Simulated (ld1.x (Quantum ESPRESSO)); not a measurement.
**An odd input for ld1.x (Quantum ESPRESSO) 7.5 (francium)**

Command:

```bash
ld1.x < Fr.in > Fr.out
```

Input:

```
&input
   title='Fr', zed=87., rel=2, dft='PZ', iswitch=3, isic=1,
   config='[Rn] 5f-2 6d1 7s0 7p0', rel_dist='average',
   nld=7, rlderiv=4.75, eminld=-2.0, emaxld=5.0, deld=0.02
 /
 &inputp
   pseudotype=3, tm=.true., lloc=-1, rcloc=3.40,
   nlcc=.true., new_core_ps=.true., rcore=2.50,
   which_augfun='PSQ', rmatch_augfun_nc=.true.,
   file_pseudopw='Fr.UPF', file_wfcaegen='ae.wfc', file_wfcncgen='nc.wfc', file_beta='beta', file_chi='chi', file_wfcusgen='us.wfc'
 /
8
7S  1  0   0.00   0.00  3.70  4.15  0.0
7S  1  0   0.00   1.60  3.70  4.15  0.0
7P  2  1   0.00   0.00  3.10  3.90  0.0
7P  2  1   0.00   4.10  3.10  3.90  0.0
6D  3  2   1.00   0.00  3.55  4.35  0.0
6D  3  2   0.00   3.65  3.55  4.35  0.0
5F  4  3  -2.00   0.05  3.45  4.40  0.0
5F  4  3  -2.00   1.00  3.45  4.40  0.0
 &test
   configts(1)='6d1 7s0 7p0'
 /
```

Output:

```
Program LD1 v.7.5

 %%%%%%%%%%%%%%%%%%%%%%%%%%%%%%%%%%%%%%%%%%%%%%%%%%%%%%%%%%%%%%%%%%%%%%%%%%%%%%
     Error in routine ld1_readin (1):
     SIC available with all-electron only
 %%%%%%%%%%%%%%%%%%%%%%%%%%%%%%%%%%%%%%%%%%%%%%%%%%%%%%%%%%%%%%%%%%%%%%%%%%%%%%

     stopping ...
```

Problem. This input was made by a single change from one that runs to its end. What was changed?

Solution. The change: self-interaction correction asked for in a generation. The program refuses the input: "ld1_readin: SIC available with all-electron only".
